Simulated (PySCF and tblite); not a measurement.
Results of a calculation; reference values are marked as such.
3 regioisomers of C5H5NO3:

| isomer | SMILES |
| --- | --- |
| A | [CH3:1][C:2](=[O:3])[O:4][c:5]1[cH:6][cH:7][n:8][o:9]1 |
| B | [CH3:1][C:2](=[O:3])[O:4][c:5]1[cH:6][n:7][o:8][cH:9]1 |
| C | [CH3:1][C:2](=[O:3])[O:4][c:5]1[cH:6][cH:7][o:8][n:9]1 |

Each isomer is a Boltzmann average at 298.15 K over at most 6 conformers: GFN2-xTB geometries, energies PBE0/pcSseg-1 (D3(BJ) added where defined), GFN2-xTB thermal terms. Programs: PySCF with density fitting and tblite.

(1) Rank the isomers by free energy at 298.15 K.

At least one structure keeps an imaginary mode at the tight-binding level. The search found a single conformer for at least one isomer; other rotamers may be missing.

Results:

(1) 
| isomer | ΔG (kcal/mol) | ΔE, lowest conformer | conformers | largest weight % | rms dipole (D) |
| --- | --- | --- | --- | --- | --- |
| A | 0.0 | 0.0 | 2 | 99 | 2.78 |
| C | 0.4 | 0.6 | 1 | 100 | 1.71 |
| B | 2.6 | 2.8 | 2 | 92 | 3.95 |

The run behind this (14 atoms in its input) needed 5.2 min of wall time on one thread of Arm Neoverse N1, with a peak memory of 0.98 GiB. The host was shared with other jobs.
